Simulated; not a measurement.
Reactions of CH$_{9}$NO$_{2}$Si$_{2}$ (`CO[Si](N)(O)[SiH3]`).

Gas-phase electronic energies from the program, PBE0-D4/def2-TZVP geometries. CCSD(T)/CBS is the MP2 limit (def2-TZVPP, def2-QZVPP) plus CCSD(T) − MP2 in def2-TZVPP, frozen cores. This one scheme is used for every species. One conformer a species, not always the lowest.

Task: Order these by ΔE at CCSD(T)/CBS, lowest first. (Best estimate.)
A. `CO[Si](N)(O)[SiH3]` + `C=C` → `C=C[Si](N)(O)[SiH3]` + CH₃OH
B. `CO[Si](N)(O)[SiH3]` + H–F → `CO[Si](N)(F)[SiH3]` + H₂O
C. `CO[Si](N)(O)[SiH3]` + `B[Si](O)(F)Cl` → `B[Si](F)(Cl)O[SiH3]` + `CO[SiH](N)O`
D. `CO[Si](N)(O)[SiH3]` + SiH₄ → `N[Si](O)([SiH3])[SiH3]` + CH₃OH
E. `CO[Si](N)(O)[SiH3]` → `N[SiH3]` + `CO[Si]O`
F. `CO[Si](N)(O)[SiH3]` → `CO[SiH](N)O` + `[SiH2]`
G. `CO[Si](N)(O)[SiH3]` → `C[SiH](O)N[SiH2]O`
H. `CO[Si](N)(O)[SiH3]` + H₂ → `CO[SiH](O)[SiH3]` + NH₃

Result: G (-38.7 kcal/mol), C (-26.4 kcal/mol), B (-10.7 kcal/mol), H (+12.6 kcal/mol), A (+26.1 kcal/mol), D (+30.4 kcal/mol), E (+36.6 kcal/mol), F (+54.6 kcal/mol).

Largest T1 diagnostic: 0.014, for `CO[Si]O`.

Wall-clock times of runs on species here: PBE0-D4/def2-TZVP relaxation (19 runs), 0.15 s to 3.1 min each. They ran on 2 to 4 threads of various AMD EPYC and Arm Neoverse processors (where recorded), plus one NVIDIA H100 GPU for 5 of the runs. Some shared hosts and GPUs; development build.
